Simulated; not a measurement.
Reactions of `O=C(O)[SiH2][SeH]`.

Isolated molecules relaxed with PBE0-D4/def2-TZVP; ΔE leaves out vibrations. CCSD(T)/CBS is the MP2 limit (def2-TZVPP, def2-QZVPP) plus CCSD(T) − MP2 in def2-TZVPP, frozen cores. This one scheme is used for every species. Elements past krypton have def2 core potentials. For Br, Se, Te outer-core shells are correlated without core-valence functions, which leaves a few kJ/mol of doubt a bond. Scalar relativity is left out up to krypton. One conformer a species, not always the lowest.

```
                                                           reaction  CCSD(T)/CBS(def2) (kJ/mol)
              `O=C(O)[SiH2][SeH]` + H₂O → `O=C(O)O` + `[SiH3][SeH]`                          -8
                `O=C(O)[SiH2][SeH]` + H₂O → `O[SiH2][SeH]` + `O=CO`                        -106
`O=C(O)[SiH2][SeH]` + `CCC(C)Br` → `[SeH][SiH2]Br` + `CCC(C)C(=O)O`                           ?
           `O=C(O)[SiH2][SeH]` + H₂Te → `[SeH][SiH2][TeH]` + `O=CO`                           ?
           `O=C(O)[SiH2][SeH]` + CH₃SH → `CSC(=O)O` + `[SiH3][SeH]`                           0
             `O=C(O)[SiH2][SeH]` + CH₃OH → `CO[SiH2][SeH]` + `O=CO`                        -107
```

Problem. Fill in the missing values. (Estimate.)

Solution. The calculation gave: `O=C(O)[SiH2][SeH]` + `CCC(C)Br` → `[SeH][SiH2]Br` + `CCC(C)C(=O)O`: -137.0 kJ/mol; `O=C(O)[SiH2][SeH]` + H₂Te → `[SeH][SiH2][TeH]` + `O=CO`: -78.1 kJ/mol.

Largest T1 diagnostic: 0.016, for `O=CO`.

Wall-clock times of runs on species here (3 to 17 atoms): PBE0-D4/def2-TZVPP single point (15 runs), 0.2 to 4.9 s each on 2 to 4 threads, plus one NVIDIA H100 GPU for 2 of the runs; PBE0-D4/def2-TZVP vibrational analysis (13 runs), 0.8 s to 3.2 min each on 2 to 4 threads, plus one NVIDIA H100 GPU for one of the runs. They ran on various AMD EPYC, Arm Neoverse and Intel Xeon processors (where recorded). Some hosts and some GPUs were shared with other jobs. The program was a development build.
